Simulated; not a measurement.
The numbers below are computed, except where a source is named.
Problem. Ts, configuration [Rn] 5f14 6d10 7s2 7p5 (a chosen configuration; the ground configuration is not known). Level of theory: Dirac Kohn-Sham, BLYP, spin-unpolarised, spherical densities, finite nucleus; open shells fill j = l - 1/2 first; Fermi nuclear charge, rms radius 6.13 fm (estimated from 0.836 A^(1/3) + 0.57 fm) (a radial shooting solver on a logarithmic mesh with Libxc functionals). Some entries of the table are withheld. Estimate them.

| orbital | occ. | eigenvalue (Ry) | <r> (bohr) | r(max) (bohr) |
|---|---|---|---|---|
| 1s1/2 | 2 | (1) | 0.008990 | 0.004635 |
| 2s1/2 | 2 | -3303.277 | 0.03680 | 0.03164 |
| 2p1/2 | 2 | -3236.681 | (2) | 0.01977 |
| 2p3/2 | 4 | -2205.554 | (3) | 0.03280 |
| 3s1/2 | 2 | -895.0095 | 0.09839 | 0.09198 |
| 3p1/2 | 2 | -858.7732 | 0.09028 | 0.08293 |
| 3p3/2 | 4 | -607.4863 | 0.1159 | 0.1080 |
| 3d3/2 | 4 | -547.1448 | 0.09850 | 0.08126 |
| 3d5/2 | 6 | -506.8779 | 0.1053 | 0.08720 |
| 4s1/2 | 2 | -262.0413 | 0.2113 | 0.2042 |
| 4p1/2 | 2 | -243.4347 | (4) | 0.1978 |
| 4p3/2 | 4 | -170.7665 | (5) | 0.2432 |
| 4d3/2 | 4 | -141.1016 | 0.2431 | 0.2292 |
| 4d5/2 | 6 | -129.9995 | 0.2549 | 0.2404 |
| 4f5/2 | 6 | -91.21389 | 0.2337 | 0.1952 |
| 4f7/2 | 8 | -87.89996 | 0.2392 | 0.1999 |
| 5s1/2 | 2 | -71.57789 | 0.4150 | 0.4047 |
| 5p1/2 | 2 | -62.92776 | 0.4190 | 0.4061 |
| 5p3/2 | 4 | -41.42168 | 0.5071 | 0.4896 |
| 5d3/2 | 4 | -28.63962 | 0.5307 | 0.5022 |
| 5d5/2 | 6 | -25.70467 | 0.5556 | 0.5246 |
| 6s1/2 | 2 | -14.86058 | 0.8250 | 0.7867 |
| 6p1/2 | 2 | -11.50479 | 0.8673 | 0.8167 |
| 5f5/2 | 6 | -10.40210 | (6) | (7) |
| 5f7/2 | 8 | -9.72971 | (8) | (9) |
| 6p3/2 | 4 | -6.47888 | 1.081 | 1.003 |
| 6d3/2 | 4 | (10) | 1.310 | 1.149 |
| 6d5/2 | 6 | (11) | 1.398 | 1.214 |
| 7s1/2 | 2 | -1.71401 | 1.891 | 1.688 |
| 7p1/2 | 2 | -0.88031 | 2.221 | 1.897 |
| 7p3/2 | 3 | -0.32696 | 3.206 | 2.596 |

Solution. 
(1) 1s1/2 eigenvalue (Ry): -15891.46
(2) 2p1/2 <r> (bohr): 0.02800
(3) 2p3/2 <r> (bohr): 0.04237
(4) 4p1/2 <r> (bohr): 0.2060
(5) 4p3/2 <r> (bohr): 0.2522
(6) 5f5/2 <r> (bohr): 0.6201
(7) 5f5/2 r(max) (bohr): 0.5516
(8) 5f7/2 <r> (bohr): 0.6345
(9) 5f7/2 r(max) (bohr): 0.5632
(10) 6d3/2 eigenvalue (Ry): -2.44667
(11) 6d5/2 eigenvalue (Ry): -1.98851

Time and hardware: the run behind this took 0.17 s of wall time on one thread (processor not recorded).
